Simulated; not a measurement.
Ac LX, 30 electrons, occupied as [Ar] 3d10 4s2 (the NIST ground configuration).

Calculated with a radial shooting solver on a logarithmic mesh with Libxc functionals: non-relativistic Kohn-Sham, TPSS, spin-polarised, spherical densities, point nucleus; meta-GGA in the generalised Kohn-Sham scheme; relativity is left out, which matters for an element this heavy.

Energy parts (eV):
| part | energy |
|---|---|
| total | -567840.89 |
| kinetic | 567794.92 |
| electron-nucleus | -1221476.38 |
| Hartree | 93377.21 |
| exchange-correlation | -7536.65 |

Orbitals (lengths in bohr, moments of r in powers of bohr; <r^-3> diverges for s and p1/2):
| orbital | occ. | eigenvalue (eV) | <r^4> | <r^-3> |
|---|---|---|---|---|
| 1s | 2 | -97286.09 | 3.742e-07 | - |
| 2s | 2 | -19556.88 | 0.00005823 | - |
| 2p | 6 | -19024.51 | 0.00003613 | 25470 |
| 3s | 2 | -7228.870 | 0.001705 | - |
| 3p | 6 | -6981.186 | 0.001468 | 6022 |
| 3d | 10 | -6532.721 | 0.0009198 | 1091 |
| 4s | 2 | -3700.540 | 0.02066 | - |

The highest occupied level is 4s at -3700.5 eV. Summed over all electrons, <r^2> = 0.7736 bohr^2, which gives a Langevin (diamagnetic) susceptibility term of -0.613 x 10^-6 cm^3/mol. Virial ratio -V/T = 2.00008.

Run time: the calculation behind this took 0.12 s of wall time on one thread (processor not recorded).
